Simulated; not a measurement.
Values are calculated unless marked as measured or tabulated.
All-electron atom: Pt1.25+ in [Xe] 4f14 5d(up 4.5, down 4.25) (fractional occupations, a model configuration).

Level of theory: scalar-relativistic Kohn-Sham, LDA (Slater exchange, Perdew-Wang correlation), spin-polarised, spherical densities, finite nucleus; Fermi nuclear charge, rms radius 5.427 fm (a radial shooting solver on a logarithmic mesh with Libxc functionals).

Energy parts (eV):
| part | energy |
|---|---|
| total | -500660.12 |
| kinetic | 557935.96 |
| electron-nucleus | -1243250.78 |
| Hartree | 194003.93 |
| exchange-correlation | -9349.22 |

Orbitals (lengths in bohr, moments of r in powers of bohr; <r^-3> diverges for s and p1/2):
| orbital | occ. | eigenvalue (eV) | <r^-3> |
|---|---|---|---|
| 1s up | 1 | -78344.50 | - |
| 1s down | 1 | -78344.50 | - |
| 2s up | 1 | -13774.82 | - |
| 2s down | 1 | -13774.80 | - |
| 2p up | 3 | -11948.55 | 24220 |
| 2p down | 3 | -11948.54 | 24220 |
| 3s up | 1 | -3243.943 | - |
| 3s down | 1 | -3243.935 | - |
| 3p up | 3 | -2711.837 | 5510 |
| 3p down | 3 | -2711.829 | 5510 |
| 3d up | 5 | -2132.545 | 689.9 |
| 3d down | 5 | -2132.532 | 689.9 |
| 4s up | 1 | -705.2399 | - |
| 4s down | 1 | -705.2234 | - |
| 4p up | 3 | -530.5895 | 1320 |
| 4p down | 3 | -530.5730 | 1320 |
| 4d up | 5 | -318.0910 | 143.8 |
| 4d down | 5 | -318.0714 | 143.8 |
| 5s up | 1 | -113.4925 | - |
| 5s down | 1 | -113.3838 | - |
| 4f up | 7 | -81.8160 | 27.16 |
| 4f down | 7 | -81.7878 | 27.17 |
| 5p up | 3 | -67.6676 | 218.0 |
| 5p down | 3 | -67.5373 | 218.2 |
| 5d up | 4.5 | -17.4173 | 12.20 |
| 5d down | 4.25 | -17.2793 | 12.19 |

The highest occupied level is 5d down at -17.279 eV. Summed over all electrons, <r^2> = 47.15 bohr^2, which gives a Langevin (diamagnetic) susceptibility term of -37.3 x 10^-6 cm^3/mol. The electron density at the nucleus is 2.107e+06 e/bohr^3 (large components only). Spin moment in Bohr magnetons: 0.25.

The run behind this took 0.38 s of wall time on one thread (processor not recorded).
